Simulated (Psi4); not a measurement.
Here is a job for Psi4.
```
memory 2 GB

molecule {
0 2
Se   -0.00000000   -0.00000000   -0.04130131
H     0.00000000    0.00000000    1.40424442
}

set {
  basis def2-svp
  reference uks
}

energy('cam-b3lyp')
print_variables()
```

Task: Estimate the total energy that CAM-B3LYP/def2-SVP in Psi4 returns for this input.

Result: -2401.9422 Eh

This energy belongs to the state on which the SCF converged, which isn't shown to be the lowest.
